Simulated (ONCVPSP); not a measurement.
Scattering properties, ONCV potential for Li

```
Element                 : Li
Generator               : ONCVPSP 4.0.1
Type                    : optimised norm-conserving Vanderbilt (ONCV)
Functional              : PBEsol
Relativity              : scalar-relativistic
Frozen core             : [He]
Valence charge          : 1
Reference configuration : 2s0.75 2p0.25
Partial waves           : 2s: rc 2.45 bohr, ncon 4, nbas 7, qcut 3.3 1/bohr, 2 projectors, debl 1.9 Ha; 2p: rc 4.00 bohr, ncon 3, nbas 6, qcut 1.6 1/bohr, 2 projectors, debl 1.9 Ha
Local potential         : polynomial inside 2.30 bohr (lpopt 4, dvloc0 3 Ha)
Core correction         : polynomial model core, fcfact 0.35
```

The phase is arctan(r·R′/R) of the radial function R(r), unwrapped; energies in Ha, scanned from -2 to 5 Ha. A pole is an energy at which the radial function vanishes at the test radius. The pseudo phase is shifted by a multiple of π to meet the all-electron one at the reference energy, and phase errors are pseudo minus all-electron; the curves can meet again beyond the range given. Levels narrower than the energy grid can be missing from the lists of poles.

Q: For each channel, where are the poles, and over which energies does the pseudopotential scatter like the atom?

A:

```json
{"channel": "s", "radius (bohr)": "2.49", "reference energy (Ha)": "-0.11", "poles, all-electron": "-1.90, 0.99, 4.53", "poles, pseudo": "0.98, 4.41", "unbroken range about the reference energy with phases within 0.05 rad": "above -1.8", "phase error 1 Ha above the reference energy (rad)": "-0.001"}
{"channel": "p", "radius (bohr)": "4.07", "reference energy (Ha)": "-0.04", "poles, all-electron": "0.18, 1.16, 2.80", "poles, pseudo": "0.38, 2.15, 4.12", "unbroken range about the reference energy with phases within 0.05 rad": "-0.1 to 0.1", "phase error 1 Ha above the reference energy (rad)": "+2.919"}
```

Note: no bound ghost flagged; GHOST(+) flagged for p at 57.2 eV.

Phases in the s channel:

| E (Ha) | all-electron | pseudo |
| --- | --- | --- |
| -1.98 | 1.256 | -1.844 |
| -1.62 | -1.877 | -1.888 |
| -1.26 | -1.951 | -1.956 |
| -0.90 | -2.078 | -2.081 |
| -0.54 | -2.381 | -2.383 |
| -0.18 | -3.317 | -3.317 |
| 0.18 | -4.234 | -4.235 |
| 0.54 | -4.540 | -4.541 |
| 0.90 | -4.685 | -4.686 |
| 1.26 | -4.793 | -4.794 |
| 1.62 | -4.920 | -4.920 |
| 1.98 | -5.185 | -5.186 |
| 2.34 | -6.300 | -6.320 |
| 2.70 | -7.372 | -7.386 |
| 3.06 | -7.617 | -7.626 |
| 3.42 | -7.716 | -7.725 |
| 3.78 | -7.775 | -7.783 |
| 4.14 | -7.816 | -7.826 |
| 4.50 | -7.851 | -7.864 |
| 4.86 | -7.884 | -7.902 |

Cost: the ONCVPSP run behind this took 2.7 s (wall time) on one thread (processor not recorded).
